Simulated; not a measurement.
Ru(C6H6)Cl2(py) (C11H11Cl2NRu), 26 atoms. Hardware: 2 threads of AMD EPYC 7R13 on a shared host and a share (18 GiB) of an NVIDIA H100 80GB HBM3.

In the def2 sets Ru takes a core potential; there is no spin–orbit coupling. Correlated methods freeze 22 core orbitals; core or outer-core shells of Ru are correlated, in sets that lack core-valence functions. Single mean-field runs in def2-TZVP are fitted with def2-universal-jkfit.

Task: How many basis functions does each of these runs have, and roughly what does it cost? r2SCAN-D4/def2-TZVP, charge 1 doublet at the geometry of the charge 0 singlet, energy, from earlier orbitals; PBE with 15 % exact exchange/def2-SVP, charge 0 triplet, energy, from earlier orbitals; PBE with 35 % exact exchange/def2-SVP, charge 0 triplet, energy, from earlier orbitals; LC-ωPBE/def2-TZVP, charge 1 doublet at the geometry of the charge 0 singlet, energy, from earlier orbitals; PBE0-D4/def2-TZVP, charge 1 doublet at the geometry of the charge 0 singlet, energy; PBE with 35 % exact exchange/def2-SVP, charge 0 singlet, energy, from earlier orbitals; r2SCAN-D4/def2-TZVP, charge 0 triplet, energy, from earlier orbitals; MP2/def2-TZVP, charge 0 singlet, energy, from earlier orbitals; PBE-D4/def2-TZVP, charge 1 doublet, energy, from earlier orbitals; PBE-D4/def2-TZVP, charge 0 triplet, energy, from earlier orbitals; PBE0-D4/def2-TZVP, charge 0 triplet, energy, from earlier orbitals; B3LYP-D4/def2-TZVP, charge 0 singlet, energy and forces, from earlier orbitals.

Result: Other jobs shared the machine, so times can vary by a factor of up to 3. A dash marks memory too small to be measured apart from the calling script's.

```
                                                                                                         run  functions  fitting or Cholesky vectors  wall time  peak host memory (GiB)
                      PBE with 35 % exact exchange/def2-SVP, charge 0 singlet, energy, from earlier orbitals        290                         3475        4 s                       –
                                          PBE0-D4/def2-TZVP, charge 0 triplet, energy, from earlier orbitals        552                         1611        6 s                     1.1
                                              MP2/def2-TZVP, charge 0 singlet, energy, from earlier orbitals        552                         3723        6 s                     1.1
                                           PBE-D4/def2-TZVP, charge 0 triplet, energy, from earlier orbitals        552                         1611      6.5 s                     1.1
                      PBE with 15 % exact exchange/def2-SVP, charge 0 triplet, energy, from earlier orbitals        290                         2966      6.5 s                       1
                              B3LYP-D4/def2-TZVP, charge 0 singlet, energy and forces, from earlier orbitals        552                         1611        7 s                     1.2
                      PBE with 35 % exact exchange/def2-SVP, charge 0 triplet, energy, from earlier orbitals        290                         2966      8.5 s                       1
                                        r2SCAN-D4/def2-TZVP, charge 0 triplet, energy, from earlier orbitals        552                         1611       10 s                     1.2
                                           PBE-D4/def2-TZVP, charge 1 doublet, energy, from earlier orbitals        552                         1611       12 s                     1.1
                         PBE0-D4/def2-TZVP, charge 1 doublet at the geometry of the charge 0 singlet, energy        552                         1611       17 s                     1.2
r2SCAN-D4/def2-TZVP, charge 1 doublet at the geometry of the charge 0 singlet, energy, from earlier orbitals        552                         1611       17 s                     1.3
  LC-ωPBE/def2-TZVP, charge 1 doublet at the geometry of the charge 0 singlet, energy, from earlier orbitals        552                         1611       19 s                     1.2
```
